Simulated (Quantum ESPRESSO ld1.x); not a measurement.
All-electron atom: Md XXXII in [Xe] 4f14 5d2. All-electron calculation, Dirac Kohn-Sham, relativistic LDA (MacDonald-Vosko exchange, VWN5 correlation), spin-unpolarised, spherical densities, point nucleus; open shells fill j = l - 1/2 first. Program: ld1.x of Quantum ESPRESSO 7.5.

Radial electron density D(r) = 4 pi r^2 rho(r):

```
   r/bohr * D(r) (the largest magnitude, 198, reaches the edge; | marks zero)
0.0009808 |          *
 0.001124 |           *
 0.001298 |              *
 0.001487 |                *
 0.001703 |                  *
 0.001952 |                     *
 0.002236 |                        *
 0.002562 |                           *
 0.002935 |                               *
 0.003362 |                                  *
 0.003852 |                                     *
 0.004413 |                                        *
 0.005056 |                                          *
 0.005793 |                                            *
  0.00669 |                                             *
 0.007665 |                                             *
 0.008781 |                                            *
  0.01006 |                                           *
  0.01153 |                                         *
  0.01321 |                                        *
  0.01513 |                                       *
  0.01733 |                                       *
  0.01986 |                                         *
  0.02275 |                                            *
  0.02607 |                                                *
  0.02986 |                                                    *
  0.03421 |                                                      *
  0.03951 |                                                      *
  0.04527 |                                                   *
  0.05186 |                                                *
  0.05942 |                                            *
  0.06808 |                                            *
  0.07799 |                                               *
  0.08936 |                                                   *
   0.1024 |                                                      *
   0.1173 |                                                    *
   0.1344 |                                             *
    0.154 |                                      *
   0.1764 |                                  *
   0.2021 |                                   *
   0.2334 |                                      *
   0.2674 |                                       *
   0.3063 |                                  *
   0.3509 |                         *
   0.4021 |                  *
   0.4606 |             *
   0.5278 |          *
   0.6046 |       *
   0.6927 |    *
   0.7936 |  *
   0.9093 |*
    1.042 *
    1.203 *
    1.378 *
    1.579 *
    1.809 *
```

D(r) has 4 maxima, at r = 0.00731, 0.0365, 0.104, 0.251 bohr, and minima at 0.0157, 0.0644, 0.184 bohr, inside which lie 2.12, 10.72, 30.41 electrons.

The run behind this needed 0.93 s of wall time on one thread of Intel Xeon at 2.6 GHz. The host was shared with other jobs, which can slow a run.
